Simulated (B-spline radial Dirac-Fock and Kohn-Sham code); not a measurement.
# Cm²⁴⁺: scattering cross sections and density moments

System: the Cm²⁴⁺ ion, configuration 1s2 2s2 2p6 3s2 3p6 3d10 4s2 4p6 4d10 4f14 5s2 5p6 5d4.

Input of the calculation (task.json; shells as n, l, electrons):

```json
{"items": [{
  "Z": 96,
  "q": 24,
  "cfg": [[1, 0, 2], [2, 0, 2], [2, 1, 6], [3, 0, 2], [3, 1, 6], [3, 2, 10], [4, 0, 2], [4, 1, 6], [4, 2, 10], [4, 3, 14], [5, 0, 2], [5, 1, 6], [5, 2, 4]],
  "A": 247,
  "rrms": 5.8153,
  "do": ["scatter"],
  "s": [0.0, 0.04, 0.05, 0.06, 0.07, 0.09, 0.11, 0.13, 0.16, 0.19, 0.24, 0.29, 0.35, 0.43, 0.52, 0.63, 0.76, 0.93, 1.13, 1.37, 1.67, 2.03, 2.47],
  "pz": [0, 0.1, 0.2, 0.3, 0.4, 0.5, 0.6, 0.8, 1.0, 1.2, 1.4, 1.6, 1.8, 2.0, 2.5, 3.0, 4.0, 5.0, 7.0, 10.0, 15.0, 20.0, 30.0, 40.0, 60.0, 100.0],
  "hv_scatter": [2000, 8047.8, 10000, 30000, 50000, 100000, 500000, 1000000]
}]}
```

Run with: `python xray_run.py task.json out`

These are calculated numbers from a radial atomic solver; the model is relativistic Hartree-Fock (Dirac-Fock) wave functions, averaged over the configuration.

| Property | Result |
| --- | --- |
| Sum of ⟨r⟩ | 21.14 bohr |
| Sum of ⟨r²⟩ | 10.15 bohr² |
| Sum of ⟨1/r⟩ | 828.74 per bohr |
| Langevin diamagnetic susceptibility | -8.04 × 10⁻⁶ cm³/mol |
| Lamb shielding (α²/3)Σ⟨1/r⟩ | 14710 ppm |

Coherent scattering is the Thomson cross section weighted by f₀², without anomalous dispersion; incoherent scattering is Klein-Nishina weighted by S. The Lamb formula is the non-relativistic shielding expression. Electron correlation is left out. A dash stands where the photon energy is too low for the impulse approximation behind that column.

```
hν (keV)  coherent (b)  incoherent (b)  incoherent per electron (b)
       2          3358               –                            –
  8.0478          2427           5.449                       0.0757
      10          2112           7.178                       0.0997
      30         661.6           18.75                        0.260
      50         325.8           24.01                        0.333
     100         108.3           27.37                        0.380
     500         6.169           19.99                        0.278
    1000         1.642           14.95                        0.208
```

Incoherent scattering overtakes coherent scattering between 100 and 500 keV.
